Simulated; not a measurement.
Computed with an electronic-structure code on PBE0-D4/def2-TZVP structures; ΔE is electronic, products minus reactants. CBS: MP2 limit from def2 TZ/QZ plus the TZ coupled-cluster correction, frozen cores. DFT in def2-TZVPP. For Ga outer-core shells are correlated without core-valence functions, which leaves a few kJ/mol of doubt a bond. Scalar relativity is left out up to krypton. One conformer a species, not always the lowest.

Consider the substitution at a C–C bond: `C[C](=O)[GaH][SiH3]` + `[OH][GaH][OH]` → `C[O][GaH][OH]` + `O=[CH][GaH][SiH3]`.

`C[C](=O)[GaH][SiH3]`:

```xyz
12

C     0.597    1.814   -1.462
C    -0.366    0.845   -0.866
O    -1.502    1.158   -0.547
Ga   -0.406   -1.078   -0.339
Si   -0.051   -1.602    1.982
H     0.149    2.804   -1.568
H     1.489    1.866   -0.830
H     0.925    1.439   -2.436
H    -0.990   -2.065   -1.409
H     0.088   -0.370    2.806
H    -1.147   -2.431    2.555
H     1.215   -2.380    2.113
```

`[OH][GaH][OH]`:

Cartesian coordinates in Å:
```
O -1.131 -0.821 0.262
Ga 0.165 0.193 -0.433
O 1.321 0.756 0.792
H -1.775 -1.144 -0.370
H 0.314 0.571 -1.926
H 1.105 0.444 1.675
```

`C[O][GaH][OH]`:

```xyz
9

C     1.307    0.719   -0.303
O     0.017    0.700   -0.869
Ga   -1.302   -0.293   -0.229
O    -0.813   -1.250    1.197
H     2.041    0.397   -1.050
H     1.401    0.068    0.573
H     1.560    1.740    0.000
H    -2.702   -0.284   -0.885
H    -1.508   -1.797    1.567
```

`O=[CH][GaH][SiH3]`:

Cartesian coordinates in Å:
```
O -0.142 -2.145 1.597
C 0.171 -1.006 1.862
Ga -0.694 0.281 0.575
Si 0.313 0.639 -1.584
H 0.850 -0.816 2.726
H -2.120 0.813 0.970
H -0.678 0.527 -2.689
H 1.425 -0.314 -1.842
H 0.875 2.021 -1.615
```

| level | ΔE (kcal/mol) |
| --- | --- |
| B97M-V | 25.2 |
| BHLYP-D4 | 23.0 |
| revPBE | 23.9 |
| MP2/def2-TZVPP | 25.9 |

(1) What does CCSD(T)/CBS give? (An estimate is asked.)

(2) What do rigid-rotor, harmonic-oscillator terms from PBE0-D4/def2-TZVP frequencies (298.15 K, 1 bar) make of the CCSD(T)/CBS value? (Best estimate.)

Largest T1 diagnostic among the species: 0.017.

Answers

(1) Computed: +25.2 kcal/mol. The listed levels differ from it by 0.0, -2.2, -1.3, 0.7 kcal/mol.

(2) The program gave: ΔZPE = -0.1 kcal/mol, ΔH = +25.2 kcal/mol, ΔS = 11 J/(mol·K), ΔG = +24.4 kcal/mol. Modes under 50 cm⁻¹ make the entropy rough.

At CCSD(T), def2-SVP lies −3.4 kcal/mol from the extrapolated value and def2-TZVPP −1.1 kcal/mol. Leaving LDA and LC-ωPBE aside and taking each functional with its dispersion term where it has one, the values, not all of them listed here, spread over 2.6 kcal/mol, from BHLYP-D4 to r2SCAN-D4. LDA lies +2.3 kcal/mol from PBE without D4.

CCSD(T)/CBS has its own doubt, a few kJ/mol and more with outer-core shells, so smaller differences from it don't rank the levels.

Wall-clock times of runs on species here (6 to 12 atoms): LC-wPBE/def2-TZVPP single point (4 runs), 1 to 3.5 s each on 2 to 4 threads; BHLYP-D4/def2-TZVPP single point (4 runs), 1.1 to 4.8 s each on 2 to 4 threads; r2SCAN-D4/def2-TZVPP single point (4 runs), 2 to 6 s each on 2 to 4 threads; B97M-V/def2-TZVPP single point (4 runs), 3.2 to 13 s each on 2 to 4 threads; CCSD(T)/def2-TZVPP single point (4 runs), 7.5 s to 6.4 min each on 2 to 4 threads, plus one NVIDIA H100 GPU for one of the runs; PBE0-D4/def2-TZVP vibrational analysis (4 runs), 31 s to 4 min each on 2 to 4 threads, plus one NVIDIA H100 GPU for one of the runs. They ran on various AMD EPYC and Arm Neoverse processors. The hosts and some GPUs were shared, so the times are rough. The program was a development build.
